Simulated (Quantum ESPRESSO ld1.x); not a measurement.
Results of a calculation; reference values are marked as such.
Species: At47+. Configuration: [Ar] 3d10 4s1 4p6 4d2 5d1 (not the ground configuration).

Code: ld1.x of Quantum ESPRESSO 7.5. Model: Dirac Kohn-Sham, PW91, spin-unpolarised, spherical densities, point nucleus; open shells are shared between the two j in proportion to 2j + 1.

Energy parts (eV):
part                    energy
total                  -580618
kinetic                 692961
electron-nucleus      -1383085
Hartree                 118213
exchange-correlation     -8706

Orbitals (lengths in bohr, moments of r in powers of bohr; r(max) is where P^2 peaks):
| orbital | occ. | eigenvalue (eV) | r(max) |
|---|---|---|---|
| 1s1/2 | 2 | -98168.6 | 0.0093 |
| 2s1/2 | 2 | -19737.6 | 0.054 |
| 2p1/2 | 2 | -19074.1 | 0.040 |
| 2p3/2 | 4 | -16469.4 | 0.048 |
| 3s1/2 | 2 | -6540.21 | 0.152 |
| 3p1/2 | 2 | -6247.55 | 0.142 |
| 3p3/2 | 4 | -5642.72 | 0.157 |
| 3d3/2 | 4 | -5178.85 | 0.123 |
| 3d5/2 | 6 | -5050.55 | 0.126 |
| 4s1/2 | 1 | -3024.86 | 0.325 |
| 4p1/2 | 2 | -2896.37 | 0.320 |
| 4p3/2 | 4 | -2699.55 | 0.344 |
| 4d3/2 | 0.8 | -2500.16 | 0.328 |
| 4d5/2 | 1.2 | -2458.58 | 0.333 |
| 4f5/2 | 0 | -2228.55 | 0.271 |
| 4f7/2 | 0 | -2215.89 | 0.273 |
| 5s1/2 | 0 | -1730.50 | 0.584 |
| 5p1/2 | 0 | -1668.64 | 0.584 |
| 5p3/2 | 0 | -1583.00 | 0.617 |
| 5d3/2 | 0.4 | -1487.49 | 0.617 |
| 5d5/2 | 0.6 | -1468.93 | 0.622 |
| 6d3/2 | 0 | -992.862 | 0.982 |
| 6d5/2 | 0 | -982.735 | 0.997 |

The highest occupied level is 5d5/2 at -1468.9 eV. The configuration is held as typed, so some empty levels lie below it. Summed over all electrons, <r^2> = 2.131 bohr^2, which gives a Langevin (diamagnetic) susceptibility term of -1.69 x 10^-6 cm^3/mol.

Run time: the calculation behind this took 1.4 s (wall time) on one thread (processor not recorded).
